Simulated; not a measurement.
The technetium ion Tc4+, configuration [Kr] 4d2 5d1 (not the ground configuration).

Calculated with a radial shooting solver on a logarithmic mesh with Libxc functionals: Dirac Kohn-Sham, LDA (Slater exchange, Perdew-Zunger correlation), spin-unpolarised, spherical densities, point nucleus; open shells fill j = l - 1/2 first.

Energy parts (Ry):
part                        energy
total                  -8554.69905
kinetic                 8884.59012
electron-nucleus      -20524.41290
Hartree                 3329.55292
exchange-correlation    -244.42918

Orbitals (lengths in bohr, moments of r in powers of bohr; <r^-3> diverges for s and p1/2):
| orbital | occ. | eigenvalue (Ry) | <1/r> | <r^-3> | small-component weight |
|---|---|---|---|---|---|
| 1s1/2 | 2 | -1535.134 | 44.66 | - | 2.46e-02 |
| 2s1/2 | 2 | -222.6285 | 10.19 | - | 5.06e-03 |
| 2p1/2 | 2 | -205.7518 | 10.17 | - | 5.08e-03 |
| 2p3/2 | 4 | -197.0753 | 9.663 | 2591 | 4.90e-03 |
| 3s1/2 | 2 | -42.14769 | 3.504 | - | 1.37e-03 |
| 3p1/2 | 2 | -35.65931 | 3.408 | - | 1.32e-03 |
| 3p3/2 | 4 | -34.20498 | 3.284 | 440.2 | 1.27e-03 |
| 3d3/2 | 4 | -22.68731 | 3.104 | 65.13 | 1.16e-03 |
| 3d5/2 | 6 | -22.40711 | 3.072 | 61.94 | 1.14e-03 |
| 4s1/2 | 2 | -9.32662 | 1.330 | - | 3.38e-04 |
| 4p1/2 | 2 | -7.36716 | 1.223 | - | 2.95e-04 |
| 4p3/2 | 4 | -7.12899 | 1.188 | 72.38 | 2.84e-04 |
| 4d3/2 | 2 | -4.11697 | 0.9482 | 7.384 | 1.92e-04 |
| 4d5/2 | 0 | -4.08578 | 0.9408 | 7.015 | 1.90e-04 |
| 4f5/2 | 0 | -1.63397 | 0.4724 | 0.2424 | 5.02e-05 |
| 4f7/2 | 0 | -1.63336 | 0.4719 | 0.2411 | 5.01e-05 |
| 5s1/2 | 0 | -3.09441 | 0.5603 | - | 8.80e-05 |
| 5p1/2 | 0 | -2.55285 | 0.5001 | - | 7.34e-05 |
| 5p3/2 | 0 | -2.50568 | 0.4901 | 14.43 | 7.14e-05 |
| 5d3/2 | 1 | -1.72073 | 0.3888 | 1.541 | 5.03e-05 |
| 5d5/2 | 0 | -1.71418 | 0.3872 | 1.474 | 5.00e-05 |
| 6d3/2 | 0 | -0.94809 | 0.2328 | 0.7062 | 2.65e-05 |
| 6d5/2 | 0 | -0.94508 | 0.2320 | 0.6753 | 2.63e-05 |

The highest occupied level is 5d3/2 at -23.412 eV. The configuration is held as typed, so some empty levels lie below it. The density falls to 0.001 e/bohr^3 at r = 4.33 bohr. Summed over all electrons, <r^2> = 32.33 bohr^2, which gives a Langevin (diamagnetic) susceptibility term of -25.6 x 10^-6 cm^3/mol.

Run time: the calculation behind this took 0.19 s on one thread (processor not recorded).
